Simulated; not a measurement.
All-electron atom: Sb18+ in [Ar] 3d10 4s1.5 4p3 4d0.5 (fractional occupations, a model configuration).

Calculated with a radial shooting solver on a logarithmic mesh with Libxc functionals: Dirac Kohn-Sham, PBE, spin-unpolarised, spherical densities, point nucleus; open shells fill j = l - 1/2 first.

Energy parts (eV):
part                       energy
total                 -172817.201
kinetic                182588.827
electron-nucleus      -403488.892
Hartree                 52266.616
exchange-correlation    -4183.752

Orbitals (lengths in bohr, moments of r in powers of bohr; <r^-3> diverges for s and p1/2; r(90%) holds 90 % of the orbital's charge):
| orbital | occ. | eigenvalue (eV) | <r^-3> | r(90%) | <1/r> | small-component weight |
|---|---|---|---|---|---|---|
| 1s1/2 | 2 | -30773.74 | - | 0.0511 | 54.33 | 3.52e-02 |
| 2s1/2 | 2 | -5089.764 | - | 0.189 | 12.64 | 7.48e-03 |
| 2p1/2 | 2 | -4794.306 | - | 0.169 | 12.62 | 7.50e-03 |
| 2p3/2 | 4 | -4542.028 | 4605 | 0.176 | 11.71 | 7.15e-03 |
| 3s1/2 | 2 | -1363.884 | - | 0.481 | 4.521 | 2.22e-03 |
| 3p1/2 | 2 | -1243.413 | - | 0.477 | 4.433 | 2.17e-03 |
| 3p3/2 | 4 | -1195.818 | 886.9 | 0.492 | 4.212 | 2.07e-03 |
| 3d3/2 | 4 | -984.7315 | 141.4 | 0.467 | 4.070 | 1.96e-03 |
| 3d5/2 | 6 | -974.7014 | 131.7 | 0.472 | 4.013 | 1.93e-03 |
| 4s1/2 | 1.5 | -553.1887 | - | 1.01 | 2.004 | 7.82e-04 |
| 4p1/2 | 2 | -508.0954 | - | 1.04 | 1.933 | 7.42e-04 |
| 4p3/2 | 1 | -495.8864 | 230.2 | 1.06 | 1.869 | 7.20e-04 |
| 4d3/2 | 0.5 | -420.9503 | 34.06 | 1.11 | 1.737 | 6.40e-04 |
| 4d5/2 | 0 | -418.5390 | 31.75 | 1.12 | 1.722 | 6.35e-04 |
| 4f5/2 | 0 | -335.6793 | 5.662 | 1.16 | 1.485 | 4.71e-04 |
| 4f7/2 | 0 | -335.2759 | 5.596 | 1.16 | 1.481 | 4.70e-04 |
| 5s1/2 | 0 | -298.0190 | - | 1.76 | 1.118 | 3.84e-04 |
| 5p1/2 | 0 | -278.2952 | - | 1.82 | 1.081 | 3.67e-04 |
| 5p3/2 | 0 | -273.4134 | 92.52 | 1.85 | 1.055 | 3.60e-04 |
| 5d3/2 | 0 | -240.8194 | 14.24 | 1.97 | 0.9920 | 3.28e-04 |
| 5d5/2 | 0 | -239.8055 | 13.28 | 1.98 | 0.9858 | 3.26e-04 |

The highest occupied level is 4d3/2 at -420.95 eV. Summed over all electrons, <r^2> = 5.146 bohr^2, which gives a Langevin (diamagnetic) susceptibility term of -4.08 x 10^-6 cm^3/mol. The density falls to 0.001 e/bohr^3 at r = 1.68 bohr.

Timing: the run behind this took 0.11 s (wall time) on one thread (processor not recorded).
